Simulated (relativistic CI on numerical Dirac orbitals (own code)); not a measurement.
Sensitivity of the levels of Ra LXIX to α and to the nuclear radius

Computed by Dirac-Coulomb-Breit CI, separate exchange-only KLI orbitals for each configuration, derivatives by finite differences, unscaled Slater integrals, QED left out (own radial code, finite nucleus).

CI space (outside the closed core [Ne]): 3s²3p⁶3d², 3s²3p⁵3d³, 3s3p⁶3d³, 3s²3p⁶3d4s, 3s²3p⁶3d4p, 3s²3p⁶4s². Double excitations out of closed p, d and f shells are left out; levels of such configurations are missing from the list, as are those of other unlisted configurations, and high levels can miss mixing partners.

With x = (α/α₀)² − 1 an excitation energy changes as ω = ω₀ + qx; K = 2q/ω₀ is the relative enhancement. Terms are leading LS components, so labels can repeat. The field-shift factor is F = δν/δ⟨r²⟩ for the transition from the lowest level.

Lowest level 3s²3p⁶3d² ³F2.

```tsv
Level	ω₀ (cm⁻¹)	q (cm⁻¹)	K	F (GHz/fm²)
3s²3p⁶3d² ³P0	253686	30190	0.238	3.24
3s²3p⁶3d² ³F3	1334836	1.41e+06	2.11	76.6
3s²3p⁶3d² ³P2	1442002	1.412e+06	1.96	74.9
3s²3p⁶3d² ¹G4	1475711	1.405e+06	1.9	77.5
3s²3p⁶3d² ³P1	1498084	1.43e+06	1.91	75.1
3s²3p⁶3d² ³F4	2750639	2.817e+06	2.05	153
3s²3p⁵3d³ ³D°2	2792451	254400	0.182	74.1
3s²3p⁶3d² ¹D2	2843560	2.834e+06	1.99	151
3s²3p⁵3d³ ⁵D°1	2858670	283100	0.198	75.6
3s²3p⁵3d³ ³P°0	2889234	267900	0.185	75.4
3s²3p⁵3d³ ³F°3	2895281	245200	0.169	74.8
3s²3p⁶3d² ¹S0	3096509	2.839e+06	1.83	157
3s²3p⁵3d³ ⁵F°3	4028796	1.65e+06	0.819	149
3s²3p⁵3d³ ⁵G°4	4086093	1.644e+06	0.805	150
3s²3p⁵3d³ ⁵S°2	4104076	1.654e+06	0.806	149
3s²3p⁵3d³ ⁵D°2	4141250	1.671e+06	0.807	150
3s²3p⁵3d³ ⁵D°1	4153940	1.662e+06	0.8	148
3s²3p⁵3d³ ³H°6	4162599	1.604e+06	0.771	149
3s²3p⁵3d³ ³G°5	4166382	1.628e+06	0.782	150
3s²3p⁵3d³ ³G°3	4180065	1.647e+06	0.788	150
3s²3p⁵3d³ ⁵D°0	4180719	1.654e+06	0.791	149
3s²3p⁵3d³ ³F°4	4186671	1.636e+06	0.781	150
3s²3p⁵3d³ ³G°4	4249325	1.637e+06	0.77	151
```

At this charge energies of transitions that change n are usually good to better than 1 %, and those within a shell (Δn = 0) to a few per cent.
